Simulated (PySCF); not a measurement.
C2H6SeSi.
SMILES: `C=C[SiH2][SeH]`

Method used: EOM-IP-CCSD/aug-cc-pVDZ in PySCF, restricted Hartree–Fock reference, 16 core orbitals frozen, non-relativistic, gas phase, PBE0-D3(BJ)/def2-SVP geometry.

Hartree–Fock orbital energies give these Koopmans values (eV): HOMO 9.58, HOMO-1 10.47, HOMO-2 11.48, HOMO-3 12.66, HOMO-4 13.10, HOMO-5 14.31, HOMO-6 15.55, HOMO-7 17.20.

What vertical ionisation energies does EOM-IP-CCSD give?

```tsv
leading hole (HF orbital)	Koopmans (eV)	EOM-IP-CCSD (eV)	change (eV)	one-hole share
HOMO	9.58	9.10	-0.48	0.96
HOMO-1	10.47	10.38	-0.09	0.96
HOMO-2	11.48	10.91	-0.57	0.95
HOMO-3	12.66	11.63	-1.03	0.95
HOMO-4	13.10	12.35	-0.75	0.94
HOMO-5	14.31	13.48	-0.83	0.94
HOMO-6	15.55	14.17	-1.38	0.94
HOMO-7	17.20	15.61	-1.59	0.92
```

Does the order of the lines follow the orbital energies?

Yes, no two lines change places. The corrections run from -1.59 to -0.09 eV, with a mean of -0.84 eV over the 8 lines; no line lies above its Koopmans value.

At what kinetic energies would He I light (21.22 eV) eject these electrons?

12.12 eV (HOMO), 10.84 eV (HOMO-1), 10.31 eV (HOMO-2), 9.59 eV (HOMO-3), 8.87 eV (HOMO-4), 7.74 eV (HOMO-5), 7.05 eV (HOMO-6), 5.61 eV (HOMO-7).

What total energy has the lowest final state, and which wavelength reaches it?

E(CCSD) + ionisation energy = -2768.57272 + 0.33460 = -2768.23812 Eh, at the geometry of the initial state. The threshold wavelength is 1239.84 eV nm/9.10 eV = 136.2 nm.

One root was sought for each valence orbital with −ε under 21 eV, eight at most, so deeper holes and satellites are missing; no vibrational structure.

Hardware: x86-64 server, one thread, no GPU, shared host. Cost: 3.4 min of wall time.

The values belong to the conformer `[CH2:1]=[CH:2][SiH2:3][SeH:4]`: C1–C2–Si3–Se4 7°, H–Se4–Si3–C2 67°.
